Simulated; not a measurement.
Reactions of `[SiH3]CC[SeH]`.

Isolated molecules relaxed with PBE0-D4/def2-TZVP; ΔE leaves out vibrations. CCSD(T)/CBS is the MP2 limit (def2-TZVPP, def2-QZVPP) plus CCSD(T) − MP2 in def2-TZVPP, frozen cores. This one scheme is used for every species. Functionals use def2-TZVPP. For Ga, Ge, Se outer-core shells are correlated without core-valence functions, which leaves a few kJ/mol of doubt a bond. Scalar relativity is left out up to krypton. One conformer a species, not always the lowest.

| reaction | PBE-D4 (kJ/mol) | PBE0-D4 (kJ/mol) | HF/CBS(def2) (kJ/mol) | ωB97M-V (kJ/mol) |
| --- | --- | --- | --- | --- |
| `[SiH3]CC[SeH]` + `[Cl][GeH3]` → `[Cl][GeH2][SeH]` + `CC[SiH3]` | -99 | -102 | -104 | -99 |
| `[SiH3]CC[SeH]` + `NCBO` → `NCB(O)[SeH]` + `CC[SiH3]` | -88 | -88 | -88 | -84 |
| `[SiH3]CC[SeH]` + `C=NC` → `C/N=C/[SeH]` + `CC[SiH3]` | -26 | -22 | -13 | -17 |
| `[SiH3]CC[SeH]` + `S[SiH2]S` → `[SiH3]S[SiH2]S` + `CC[SeH]` | -74 | -75 | -70 | -72 |
| `[SiH3]CC[SeH]` + `N=CO` → `N=COC[SeH]` + `C[SiH3]` | 49 | 53 | 48 | 51 |
| `[SiH3]CC[SeH]` + PH₃ → `P[SeH]` + `CC[SiH3]` | -62 | -63 | -64 | -59 |
| `[SiH3]CC[SeH]` + `[CH3][GaH][CH3]` → `[CH3][Ga]([CH3])[SeH]` + `CC[SiH3]` | -166 | -170 | -174 | -166 |
| `[SiH3]CC[SeH]` + `O[SiH2][SeH]` → `O[SiH2][Se][SiH3]` + `CC[SeH]` | -75 | -77 | -77 | -74 |

(1) Give the CCSD(T)/CBS values in the same order. (Best estimate.)

Largest T1 diagnostic: 0.014, for `N=CO`.

Results:

(1) The calculation gave: -97, -86, -14, -73, 54, -57, -169, -76 kJ/mol.

Wall times of runs on species here (4 to 12 atoms): PBE-D4/def2-TZVPP single point (20 runs), 0.7 to 3.4 s each; wB97M-V/def2-TZVPP single point (20 runs), 2.7 to 16 s each; PBE0-D4/def2-TZVP relaxation (19 runs), 2.5 s to 2 min each; PBE0-D4/def2-TZVP vibrational analysis (14 runs), 8.5 s to 3.7 min each. They ran on 2 to 4 threads of various AMD EPYC, Arm Neoverse and Intel Xeon processors (where recorded). Some hosts were shared, so the times are rough. The program was a development build.
